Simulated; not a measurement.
Species: the gold ion Au3+. Configuration: [Xe] 4f14 5d8. Calculated with a radial shooting solver on a logarithmic mesh with Libxc functionals: Dirac Kohn-Sham, PBE, spin-unpolarised, spherical densities, point nucleus; open shells are shared between the two j in proportion to 2j + 1.

Radial electron density D(r) = 4 pi r^2 rho(r):

r (bohr)  D(r) (e/bohr)
0.00213           30.78
0.002864          44.43
0.003882          62.13
0.005261          82.15
0.007073          100.4
0.009585          112.6
0.01299           113.5
0.01747           105.7
0.02367           101.5
0.03182           115.2
0.04313           140.3
0.05845           144.1
0.07859           121.7
0.1065            119.8
0.1444            137.2
0.1941            107.7
0.263             75.07
0.3565            88.54
0.4793            71.47
0.6495            34.94
0.8803            22.29
1.184             15.48
1.604             7.010
2.174             2.005
2.923            0.3440
3.961           0.02410
5.368         0.0004746

D(r) has 4 maxima, at r = 0.0114, 0.0518, 0.144, 0.374 bohr, and minima at 0.0224, 0.0930, 0.265 bohr, inside which lie 2.03, 11.08, 29.97 electrons.

Time and hardware: the calculation behind this took 0.2 s of wall time on one thread (processor not recorded).
